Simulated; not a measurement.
Reactions of CH$_{3}$ITe (`[TeH]CI`).

Isolated molecules relaxed with PBE0-D4/def2-TZVP; ΔE leaves out vibrations. CCSD(T)/CBS is the MP2 limit (def2-TZVPP, def2-QZVPP) plus CCSD(T) − MP2 in def2-TZVPP, frozen cores. This one scheme is used for every species. def2 core potentials past Kr. For I, Te outer-core shells are correlated without core-valence functions, which leaves a few kJ/mol of doubt a bond. One conformer a species, not always the lowest.

```csv
reaction,HF/CBS(def2) (eV)
`[TeH]CI` + `OCF` → `OC(F)[TeH]` + `CI`,0.05
`[TeH]CI` + NH₃ → `NC[TeH]` + HI,0.17
`[TeH]CI` + `BN` → `BNC[TeH]` + HI,0.11
`[TeH]CI` + `F[SiH3]` → `F[SiH2][TeH]` + `CI`,-1.16
`[TeH]CI` + H–F → `FCI` + H₂Te,0.26
`[TeH]CI` + `COCF` → `COC(F)[TeH]` + `CI`,0.12
`[TeH]CI` + `N=CS` → `N=C(S)[TeH]` + `CI`,-0.09
`[TeH]CI` + `C=CC` → `C=CC[TeH]` + `CI`,-0.14
```

Question: Give the CCSD(T)/CBS values in the same order. (Best estimate.)

Answer: Computed: 0.03, 0.38, 0.21, -1.06, 0.67, 0.10, -0.14, -0.10 eV.

Largest T1 diagnostic: 0.014, for `N=CS`.

Wall times of runs on species here: PBE0-D4/def2-TZVP vibrational analysis (18 runs), 1.2 s to 2.5 min each. They ran on 2 to 4 threads of various AMD EPYC and Arm Neoverse processors (where recorded). Some shared hosts; development build.
